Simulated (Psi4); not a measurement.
Psi4 was given this input:
```
memory 2 GB

molecule mol {
0 2
  C     0.003439    0.027079    0.361454
  H     0.015932   -0.103994    1.460740
  C     0.004758    1.469200    0.052254
  H    -0.916486    2.009553   -0.040817
  H     0.927240    2.010720   -0.021015
  C     1.258108   -0.663273   -0.184308
  H     1.281254   -0.593485   -1.269536
  H     2.155230   -0.192930    0.210943
  H     1.267336   -1.714521    0.094906
  C    -1.265273   -0.656331   -0.157797
  H    -1.312066   -0.584133   -1.242124
  H    -1.273172   -1.708168    0.119181
  H    -2.151458   -0.183086    0.258102
}

set basis def2-tzvp
set reference uks

energy('svwn')
print_variables()
```

Task: What dipole moment does SVWN/def2-TZVP (Psi4) give?

Result: 0.36 D

Task: What is the nuclear repulsion energy at this geometry, whatever the functional and basis?

Result: 127.1940 Eh

The dipole moment belongs to the state on which the SCF converged, which isn't shown to be the lowest.

Task: Roughly what does it cost on one core?

Result: very roughly 25 core-seconds.
